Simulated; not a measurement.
Consider the hydrogenolysis of a C–O bond: `O/[C]([GaH2])=C/[SiH3]` + H₂ → `[SiH3]/C=[CH]\[GaH2]` + H₂O.

Computed with an electronic-structure code on PBE0-D4/def2-TZVP structures; ΔE is electronic, products minus reactants. CBS: MP2 limit from def2 TZ/QZ plus the TZ coupled-cluster correction, frozen cores. This one scheme is used for every species. Double bonds are as drawn, so ΔE can hold a change between cis and trans. DFT in def2-TZVPP. For Ga outer-core shells are correlated without core-valence functions, which leaves a few kJ/mol of doubt a bond. Scalar relativity is left out up to krypton. Each species was taken in one conformer, which may not be the lowest.

(1) Is it downhill or uphill in electronic energy at CCSD(T)/CBS, and by how much? (An estimate is asked.)

(2) What do these levels give: revPBE-D4, RPA@PBE/def2-TZVPP, HF/def2-SVP, MP2/def2-SVP, CCSD(T)/def2-SVP, HF/def2-TZVPP? (Best estimate.)

(3) What do rigid-rotor, harmonic-oscillator terms from PBE0-D4/def2-TZVP frequencies (298.15 K, 1 bar) make of the CCSD(T)/CBS value? (Estimate.)

Largest T1 diagnostic among the species: 0.014.

Answers

(1) Computed: Downhill: ΔE = -84.4 kJ/mol.

(2) The program gave: revPBE-D4 -60.2, RPA@PBE/def2-TZVPP -78.0, HF/def2-SVP -81.1, MP2/def2-SVP -65.2, CCSD(T)/def2-SVP -66.7, HF/def2-TZVPP -89.9 kJ/mol.

(3) The calculation gave: ΔZPE = +17.9 kJ/mol, ΔH = -69.6 kJ/mol, ΔS = 19 J/(mol·K), ΔG = -75.2 kJ/mol.

From PBE to PBE0 (25 % exact exchange), in def2-TZVPP and without D4, ΔE moves by −11.0 kJ/mol. The D4 term adds +3.2 kJ/mol with B3LYP and +1.8 kJ/mol with PBE0; it sums over pairs of atoms, weighted by their polarisabilities, and B3LYP, whose exchange is more repulsive, gets the larger term. In def2-TZVPP, CCSD(T) changes the Hartree–Fock value by +6.4 kJ/mol (the triples alone add +4.8 kJ/mol) and MP2 changes it by +7.4 kJ/mol.

B3LYP here is the variant with VWN-RPA as its local correlation; programs differ in this.

Wall times of runs on species here (2 to 12 atoms): revPBE-D4/def2-TZVPP single point (4 runs), 0.1 to 2.1 s each; PBE-D4/def2-TZVPP single point (4 runs), 0.1 to 2.4 s each; PBE0-D4/def2-TZVPP single point (4 runs), 0.05 to 3.3 s each; PBE0-D4/def2-TZVP relaxation (4 runs), 0.15 to 52 s each; CCSD(T)/def2-TZVPP single point (4 runs), 0.1 s to 3.2 min each; PBE0-D4/def2-TZVP vibrational analysis (4 runs), 0.15 s to 3 min each. They ran on 2 to 4 threads of Arm Neoverse V2 or Intel Xeon Platinum 8581C (where recorded). Some hosts were shared, and the program was a development build.
